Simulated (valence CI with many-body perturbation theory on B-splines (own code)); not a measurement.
## Which ion has this spectrum?

A relativistic CI+MBPT calculation for an atom or ion with 74 electrons gives these levels (cm⁻¹):

```tsv
J	Parity	E	g
4	even	0	1.22
2	even	19703	1.23
0	even	71321	
3	even	329447	1.32
4	even	332036	1.19
1	even	342122	1.22
5	even	355277	1.13
6	even	358174	1.10
2	even	371810	1.01
3	even	376530	1.07
0	even	394440	
1	even	409886	1.29
4	even	414737	1.06
2	even	415596	1.12
```

The energies are calculated, and their last digits are not significant.

Which is it?
A. Mc41+
B. Fl40+
C. Lv42+
D. Nh39+

B. Fl40+, ground level (5d3/2^4 5d5/2^2) J=4.

Cost: the calculation behind this took 39 min (wall time) on one thread of Intel Xeon at 2.3 GHz. The host was shared with other jobs, which can slow a run.
